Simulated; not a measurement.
One start relaxed at several levels (unnamed code in def2-TZVP; correlated levels with the program's default frozen cores; r2SCANh unrestricted, CAM-B3LYP unrestricted, MP2 restricted, CCSD(T) restricted): SiH3Cl, multiplicity 1.

```xyz
5

Si    -0.1351    -0.0193     0.0008
Cl     1.8981     0.0457     0.0527
H     -0.5153    -0.9924    -1.0285
H     -0.6275     1.3347    -0.3501
H     -0.6202    -0.3687     1.3250
```
Charge 0, spin multiplicity 1.

MP2 started from a stationary point reached with r2SCANh/def2-TZVP; CCSD(T) started from a stationary point reached with r2SCANh/def2-TZVP. Bonds are judged by distance (1.2 times the sum of covalent radii, 1.32 for bridging hydrogen, 1.5 where pieces are held stiffly; atoms across a flat four-ring of two O, N, S or halogen bridges, and doubly bridged s-block atoms, are not joined).

```
level      first stationary point  lowering from it (kcal/mol)          final structure  point group  Cl–Si bonds (Å)  Si–H bonds (Å)  lowest mode (cm⁻¹)  rough cost (core-s, shared machine)
---------  ----------------------  ---------------------------  -----------------------  -----------  ---------------  --------------  ------------------  -----------------------------------
r2SCANh                   minimum                          0.0  same bonds, tetrahedral          C3v            2.052           1.477                 553                                   60
CAM-B3LYP                 minimum                          0.0  same bonds, tetrahedral          C3v            2.056           1.473                 549                                   70
MP2                       minimum                          0.0  same bonds, tetrahedral          C3v            2.056           1.472                 559        50 (from a pre-relaxed start)
CCSD(T)                   minimum                          0.0  same bonds, tetrahedral          C3v            2.062           1.476                 552       400 (from a pre-relaxed start)
```

No other multiplicity that converged ends lower.
r2SCANh, CAM-B3LYP: At the end point <S²> = 0.00.
